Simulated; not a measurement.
C10H24F2HfN6⁺, that is cis-HfF2(guanMe)2 with one electron fewer. Total charge 1; doublet. Geometry r2SCAN-D4/def2-SVP, that of the neutral singlet; atoms count from 1.

```xyz
43

Hf    0.269   -1.436    1.165
F     0.983   -3.224    0.870
F    -0.072   -1.637    3.072
N    -0.537   -1.134   -0.927
C    -0.086   -0.422   -2.098
C    -1.811   -1.125   -0.518
N    -2.884   -0.950   -1.362
C    -2.867   -1.450   -2.721
C    -4.098   -0.290   -0.931
N    -1.923   -1.300    0.811
C    -3.088   -1.868    1.453
H    -0.775    0.397   -2.385
H     0.043   -1.074   -2.982
H     0.902    0.025   -1.890
H    -2.003   -2.113   -2.861
H    -3.782   -2.041   -2.908
H    -2.823   -0.642   -3.476
H    -3.918    0.242    0.011
H    -4.942   -0.992   -0.788
H    -4.400    0.454   -1.691
H    -2.766   -2.433    2.342
H    -3.805   -1.105    1.808
H    -3.637   -2.561    0.788
N     2.276   -0.587    0.715
C     3.634   -1.049    0.898
C     1.892    0.694    0.869
N     2.730    1.772    0.696
C     3.820    1.749   -0.256
C     2.585    2.977    1.485
N     0.601    0.801    1.204
C    -0.200    1.954    0.870
H     4.198   -0.417    1.610
H     4.210   -1.090   -0.044
H     3.611   -2.075    1.297
H     3.695    0.905   -0.945
H     3.806    2.680   -0.851
H     4.812    1.670    0.228
H     1.882    2.798    2.309
H     2.227    3.839    0.891
H     3.562    3.249    1.926
H    -1.210    1.619    0.578
H    -0.333    2.653    1.718
H     0.223    2.532    0.025
```

In the def2 sets Hf takes a core potential; there is no spin–orbit coupling. Single mean-field runs in def2-TZVP are fitted with def2-universal-jkfit.

**Question.** Estimate the Mulliken populations of the heavy atoms from the PBE0/def2-TZVP orbitals of the program.

**Answer.** 
```json
{"atom": "Hf1", "charge (e)": "1.27", "spin (α − β)": "-0.05", "d electrons": "1.60"}
{"atom": "F2", "charge (e)": "-0.42", "spin (α − β)": "0.00", "d electrons": "–"}
{"atom": "F3", "charge (e)": "-0.42", "spin (α − β)": "0.00", "d electrons": "–"}
{"atom": "N4", "charge (e)": "-0.29", "spin (α − β)": "0.31", "d electrons": "–"}
{"atom": "C5", "charge (e)": "-0.32", "spin (α − β)": "-0.01", "d electrons": "–"}
{"atom": "C6", "charge (e)": "0.30", "spin (α − β)": "-0.06", "d electrons": "–"}
{"atom": "N7", "charge (e)": "-0.07", "spin (α − β)": "-0.01", "d electrons": "–"}
{"atom": "C8", "charge (e)": "-0.33", "spin (α − β)": "0.00", "d electrons": "–"}
{"atom": "C9", "charge (e)": "-0.34", "spin (α − β)": "0.00", "d electrons": "–"}
{"atom": "N10", "charge (e)": "-0.32", "spin (α − β)": "0.24", "d electrons": "–"}
{"atom": "C11", "charge (e)": "-0.33", "spin (α − β)": "-0.01", "d electrons": "–"}
{"atom": "N24", "charge (e)": "-0.32", "spin (α − β)": "0.24", "d electrons": "–"}
{"atom": "C25", "charge (e)": "-0.33", "spin (α − β)": "-0.01", "d electrons": "–"}
{"atom": "C26", "charge (e)": "0.30", "spin (α − β)": "-0.06", "d electrons": "–"}
{"atom": "N27", "charge (e)": "-0.07", "spin (α − β)": "-0.01", "d electrons": "–"}
{"atom": "C28", "charge (e)": "-0.34", "spin (α − β)": "0.00", "d electrons": "–"}
{"atom": "C29", "charge (e)": "-0.33", "spin (α − β)": "0.00", "d electrons": "–"}
{"atom": "N30", "charge (e)": "-0.29", "spin (α − β)": "0.31", "d electrons": "–"}
{"atom": "C31", "charge (e)": "-0.32", "spin (α − β)": "-0.01", "d electrons": "–"}
```
Mulliken values depend strongly on the basis.

**Question.** Where does the spin sit?

**Answer.** Summed by element: Hf -0.05, F 0.00, N 1.08, C -0.17, H 0.14, of 1 unpaired in all. Largest on single atoms: N30 0.31, N4 0.31, N24 0.24.

**Question.** And the Mayer bond orders between heavy atoms (over 0.3)?

**Answer.** Hf1–F2 1.01 (1.95 Å); Hf1–F3 1.01 (1.95 Å); Hf1–N4 0.59 (2.26 Å); Hf1–N10 0.61 (2.22 Å); Hf1–N24 0.60 (2.23 Å); Hf1–N30 0.59 (2.26 Å); N4–C5 0.95 (1.44 Å); N4–C6 1.22 (1.34 Å); C6–N7 1.30 (1.38 Å); C6–N10 1.27 (1.35 Å); N7–C8 0.92 (1.45 Å); N7–C9 0.92 (1.45 Å); N10–C11 0.95 (1.45 Å); N24–C25 0.95 (1.45 Å); N24–C26 1.27 (1.35 Å); C26–N27 1.30 (1.38 Å); C26–N30 1.22 (1.34 Å); N27–C28 0.92 (1.45 Å); N27–C29 0.92 (1.45 Å); N30–C31 0.95 (1.44 Å).
